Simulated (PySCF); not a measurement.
C₈H₁₀Si.
Numbering: `[CH:1]#[C:2][Si@:3]1([CH2:4][CH:5]=[CH2:6])[CH:7]=[CH:8][CH2:9]1`

Definitions: NICS(0) = −σiso at the ring centroid; NICS(1) = −σiso and NICS(1)zz = −σzz at ±1 Å along the ring normal z. Level: GIAO PBE0/pcSseg-1 (PySCF, non-relativistic, gas phase) on the GFN2-xTB geometry, one conformer.

Ring bond lengths (Å), with Mayer bond orders in brackets: Si3–C7 1.894 (0.91), C7–C8 1.334 (1.81), C8–C9 1.504 (1.01), C9–Si3 1.931 (0.89).

Give the NICS values of each ring in ppm.

```json
{"ring": "Si3–C7–C8–C9", "type": "4-membered ring with Si; formal bonds 1 double, 3 single", "NICS(0)": "1.2", "NICS(1), two faces": "-2.3 / -2.1", "NICS(1)zz, two faces": "2.7 / 3.1", "rms pucker (Å)": "0.00", "centre to ring atoms, mean (Å)": "1.17"}
```

What do they say, and how far can they be read as aromaticity?

- Si3–C7–C8–C9: mean NICS(1)zz 2.9 ppm, near zero. Si3, C9 have four or more neighbours, so the value isn't read as a sign of a π ring current.

At the first NICS(1) probe listed for ring Si3–C7–C8–C9, 1 Å off the ring, what do the in-plane components average?

The isotropic value is a third of the trace: (3 × -2.3 − (2.7))/2 = -4.8 ppm.

Time: 58 s; peak memory 1.0 GiB. Hardware: an Arm Neoverse N1 with one thread, no GPU, shared host with 32 logical CPUs at a one-minute load of 24. This is the whole shielding run at PBE0/pcSseg-1, SCF included.

The values belong to the conformer `[CH:1]#[C:2][Si@:3]1([CH2:4][CH:5]=[CH2:6])[CH:7]=[CH:8][CH2:9]1`: C2–Si3–C4–C5 57°, Si3–C4–C5–C6 107°.
